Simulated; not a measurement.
Consider the redistribution: `[SiH3]B(Cl)[SeH]` + `N[SiH2]C(O)F` → `OC(F)B([SiH3])Cl` + `N[SiH2][SeH]`.

Gas-phase electronic energies from the program, PBE0-D4/def2-TZVP geometries. CBS: MP2 limit from def2 TZ/QZ plus the TZ coupled-cluster correction, frozen cores. DFT in def2-TZVPP. B3LYP here is the variant with VWN-RPA as its local correlation; programs differ in this. For Se outer-core shells are correlated without core-valence functions, which leaves a few kJ/mol of doubt a bond. Scalar relativity is left out up to krypton. One conformer a species, not always the lowest.

| level | ΔE (kJ/mol) |
| --- | --- |
| PBE-D4 | 14.7 |
| r2SCAN-D4 | 10.4 |
| ωB97M-V | 6.0 |
| r2SCAN | 10.3 |
| B3LYP | 4.9 |
| HF/def2-TZVPP | -15.1 |
| SCS-MP2/def2-TZVPP | 8.1 |
| CCSD(T)/def2-TZVPP | 9.4 |

(1) What does CCSD(T)/CBS give? (Estimate.)

Largest T1 diagnostic among the species: 0.014.

## Answers

(1) The program gave: +8.5 kJ/mol. The listed levels differ from it by 6.2, 1.9, -2.5, 1.8, -3.6, -23.6, -0.4, 0.9 kJ/mol.

In def2-TZVPP, CCSD(T) changes the Hartree–Fock value by +24.4 kJ/mol (the triples alone add +4.5 kJ/mol) and MP2 changes it by +27.4 kJ/mol. From PBE to PBE0 (25 % exact exchange), in def2-TZVPP and without D4, ΔE moves by −5.0 kJ/mol.

CCSD(T)/CBS has its own doubt, a few kJ/mol and more with outer-core shells, so smaller differences from it don't rank the levels.

Wall times of runs on species here (8 to 11 atoms): PBE-D4/def2-TZVPP single point (4 runs), 2.1 to 3.8 s each; r2SCAN-D4/def2-TZVPP single point (4 runs), 4.5 to 7.5 s each; PBE0-D4/def2-TZVP relaxation (4 runs), 31 s to 2.3 min each; CCSD(T)/def2-TZVPP single point (4 runs), 86 s to 6.3 min each. They ran on 2 to 4 threads of Arm Neoverse V1 or Arm Neoverse V2. The hosts were shared, so the times are rough. The program was a development build.
